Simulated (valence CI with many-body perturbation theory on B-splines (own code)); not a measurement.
# Hyperfine factors and g values of Og¹⁰³⁺

Computed by configuration interaction combined with many-body perturbation theory (CI+MBPT): five valence electrons over a frozen Dirac-Fock core [Ne], a basis of 9 s, 9 p, 8 d, 6 f, 3 g, 1 h functions for each j, with the one-electron correlation potential Σ1 (screened to all orders), the two-electron term Σ2, the three-electron term Σ3, Breit, model QED; selected single and double excitations, second order for the rest (own B-spline code, finite nucleus).

The last digits are not significant, and no measured levels were compared; by estimate large intervals hold to a few tenths of a per cent, small ones and those within an open d or f shell to about a per cent. Among the levels kept, up to 630 cm⁻¹ of a level comes from second order outside the variational space, and about a tenth of that is noise between levels of different J, which matters for small intervals. The start configuration was taken from a lighter ion of the sequence.

A/g_I is the dipole constant over the nuclear g factor μ/I (μ in nuclear magnetons, uniformly magnetised nucleus), B/Q the quadrupole constant per barn. Both hold the static response of the core; the bare values leave it out. Large factors of s and p1/2 electrons are usually good to 5 to 10 %; those of open d and f shells near neutrality can be off by tens of per cent, and small factors of p3/2, d and f electrons come from cancelling terms and can be off by a factor of two or in sign, in half-filled shells by more. B is blank for J = 1/2, where it vanishes, and for nearly pure S terms. Energies count from the lowest level.

Levels are named by their leading jj configuration (3d3/2^4 stands for four electrons in 3d with j = 3/2), which in mixed levels can hold well under half, so a name can repeat and another be missing. Letters in brackets count levels of one name in rising energy.

```csv
Level,E (eV),g,A/g_I (MHz),A/g_I bare,B/Q (MHz/b),B/Q bare
(3s^2 3p1/2^2 3p3/2) J=3/2,0.0,1.298,1130000,1110000,2710000,2680000
(3s^2 3p1/2^2 3d3/2) J=3/2,425.0,0.759,604000,648000,511000,520000
(3s^2 3p1/2^2 3d5/2) J=5/2,1139.4,1.166,219000,230000,420000,418000
(3s^2 3p1/2 3p3/2^2) J=3/2,4044.6,1.434,-8640000,-8520000,60700,60100
(3s^2 3p1/2 3p3/2^2) J=5/2,4060.4,1.157,1.09e+07,1.08e+07,1260,1290
(3s^2 3p1/2 3p3/2^2) J=1/2,4091.1,0.604,5.01e+07,4.93e+07,,
(3s 3p1/2^2 3p3/2^2) J=5/2,4382.7,1.413,2.07e+07,2.03e+07,202000,200000
(3s 3p1/2^2 3p3/2^2) J=3/2,4430.2,1.131,-1.53e+07,-1.50e+07,-112000,-110000
(3s 3p1/2^2 3p3/2^2) J=1/2,4439.3,1.840,9.17e+07,9.01e+07,,
(3s^2 3p1/2 3p3/2 3d3/2) J=5/2 [a],4456.2,0.939,8210000,8120000,-192000,-184000
(3s^2 3p1/2 3p3/2 3d3/2) J=3/2 [a],4465.5,0.870,9720000,9610000,-1510000,-1500000
(3s^2 3p1/2 3p3/2 3d3/2) J=1/2 [a],4466.3,0.255,1.82e+07,1.80e+07,,
(3s^2 3p1/2 3p3/2 3d3/2) J=7/2,4474.8,0.972,7900000,7800000,3210000,3190000
(3s^2 3p1/2 3p3/2 3d3/2) J=5/2 [b],4542.7,1.109,-2980000,-2920000,2890000,2870000
(3s^2 3p1/2 3p3/2 3d3/2) J=1/2 [b],4567.2,1.642,2.70e+07,2.66e+07,,
(3s^2 3p1/2 3p3/2 3d3/2) J=3/2 [b],4571.7,1.165,-5300000,-5200000,183000,176000
(3s 3p1/2^2 3p3/2 3d3/2) J=5/2 [a],4799.4,1.200,1.64e+07,1.62e+07,897000,887000
(3s 3p1/2^2 3p3/2 3d3/2) J=3/2 [a],4802.0,1.181,4780000,4710000,134000,125000
(3s 3p1/2^2 3p3/2 3d3/2) J=1/2 [a],4808.6,2.168,4.89e+07,4.80e+07,,
(3s 3p1/2^2 3p3/2 3d3/2) J=7/2,4819.6,1.169,1.53e+07,1.51e+07,3200000,3180000
(3s 3p1/2^2 3p3/2 3d3/2) J=3/2 [b],4850.3,0.992,9830000,9700000,-1330000,-1320000
(3s 3p1/2^2 3p3/2 3d3/2) J=5/2 [b],4859.8,0.836,-3080000,-2990000,1340000,1330000
(3s 3p1/2^2 3p3/2 3d3/2) J=1/2 [b],4873.7,0.532,2.27e+07,2.23e+07,,
(3s^2 3p1/2 3d3/2^2) J=5/2,4911.0,0.801,4630000,4600000,622000,621000
(3s^2 3p1/2 3d3/2^2) J=1/2,4995.9,0.607,4.79e+07,4.72e+07,,
(3s^2 3p1/2 3d3/2^2) J=3/2,5009.8,0.795,-8740000,-8560000,-172000,-170000
(3s^2 3p1/2 3p3/2 3d5/2) J=7/2 [a],5148.4,1.281,-4930000,-4850000,2900000,2870000
(3s^2 3p1/2 3p3/2 3d5/2) J=9/2,5167.0,1.147,6070000,6000000,3130000,3100000
(3s^2 3p1/2 3p3/2 3d5/2) J=3/2 [a],5173.8,1.290,-9570000,-9420000,-1130000,-1120000
(3s^2 3p1/2 3p3/2 3d5/2) J=5/2 [a],5180.2,1.069,9580000,9460000,-1950000,-1930000
(3s^2 3p1/2 3p3/2 3d5/2) J=5/2 [b],5204.6,1.280,-5800000,-5700000,-172000,-169000
(3s^2 3p1/2 3p3/2 3d5/2) J=7/2 [b],5213.1,1.114,7560000,7460000,-330000,-325000
(3s^2 3p1/2 3p3/2 3d5/2) J=3/2 [b],5230.8,0.905,1.56e+07,1.54e+07,282000,280000
(3s^2 3p1/2 3p3/2 3d5/2) J=1/2,5233.2,1.211,-1.69e+07,-1.66e+07,,
(3s 3p1/2^2 3d3/2^2) J=3/2,5235.8,0.511,-1.90e+07,-1.87e+07,4890,5310
(3s 3p1/2^2 3d3/2^2) J=5/2,5255.5,1.005,2.09e+07,2.06e+07,-1.00e+03,-1220
(3s 3p1/2^2 3d3/2^2) J=1/2,5297.4,2.013,1.02e+08,1.00e+08,,
(3s 3p1/2^2 3p3/2 3d5/2) J=9/2,5482.8,1.297,1.19e+07,1.17e+07,3120000,3090000
(3s 3p1/2^2 3p3/2 3d5/2) J=5/2 [a],5518.5,1.326,1.91e+07,1.88e+07,-1550000,-1530000
(3s 3p1/2^2 3p3/2 3d5/2) J=7/2 [a],5531.7,1.261,8570000,8440000,1100000,1090000
```

The run behind this took 2.7 min of wall time on one thread of Intel Xeon Platinum 8488C (Sapphire Rapids). The host was shared, so the time is rough.
